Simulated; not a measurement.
Species: neutral silver. Configuration: [Kr] 4d10 5s1.

Calculated with a radial shooting solver on a logarithmic mesh with Libxc functionals: Dirac Kohn-Sham, revPBE, spin-unpolarised, spherical densities, finite nucleus; Fermi nuclear charge, rms radius 4.5454 fm.

Energy parts (eV):
total: -144692.601
kinetic: 151419.335
electron-nucleus: -350895.090
Hartree: 58855.912
exchange-correlation: -4072.759

Orbitals (lengths in bohr, moments of r in powers of bohr; r(max) is where P^2 peaks):
1s1/2: occ. 2; eigenvalue (eV) -25315.30; <r^4> 4.451e-06; r(max) 0.02015
2s1/2: occ. 2; eigenvalue (eV) -3726.333; <r^4> 0.0007900; r(max) 0.1141
2p1/2: occ. 2; eigenvalue (eV) -3462.541; <r^4> 0.0005147; r(max) 0.08820
2p3/2: occ. 4; eigenvalue (eV) -3287.232; <r^4> 0.0005934; r(max) 0.09245
3s1/2: occ. 2; eigenvalue (eV) -683.1712; <r^4> 0.03698; r(max) 0.3328
3p1/2: occ. 2; eigenvalue (eV) -578.2696; <r^4> 0.03664; r(max) 0.3193
3p3/2: occ. 4; eigenvalue (eV) -547.3275; <r^4> 0.04104; r(max) 0.3291
3d3/2: occ. 4; eigenvalue (eV) -361.7741; <r^4> 0.03723; r(max) 0.2722
3d5/2: occ. 6; eigenvalue (eV) -355.5432; <r^4> 0.03860; r(max) 0.2751
4s1/2: occ. 2; eigenvalue (eV) -94.9261; <r^4> 1.346; r(max) 0.8231
4p1/2: occ. 2; eigenvalue (eV) -61.9740; <r^4> 1.929; r(max) 0.8605
4p3/2: occ. 4; eigenvalue (eV) -56.9030; <r^4> 2.202; r(max) 0.8854
4d3/2: occ. 4; eigenvalue (eV) -7.7187; <r^4> 13.75; r(max) 1.030
4d5/2: occ. 6; eigenvalue (eV) -7.1624; <r^4> 15.14; r(max) 1.042
5s1/2: occ. 1; eigenvalue (eV) -4.2881; <r^4> 255.5; r(max) 2.501

The highest occupied level is 5s1/2 at -4.288 eV. Summed over all electrons, <r^2> = 48.53 bohr^2, which gives a Langevin (diamagnetic) susceptibility term of -38.4 x 10^-6 cm^3/mol. The electron density at the nucleus is 1.458e+05 e/bohr^3. For comparison, the ionisation energy in NIST's Atomic Spectra Database is 7.576 eV (measured). In exact Kohn-Sham theory the highest level is minus the ionisation energy, but local and semilocal functionals leave it too shallow, through self-interaction and a potential that decays too fast; potentials with the right tail come closer. The density falls to 0.001 e/bohr^3 at r = 4.26 bohr.

Beside tabulated values, note that spin-unpolarised runs miss the spin-polarisation part of the exchange energy of open shells.

Cost: the calculation behind this took 0.13 s of wall time on one thread (processor not recorded).
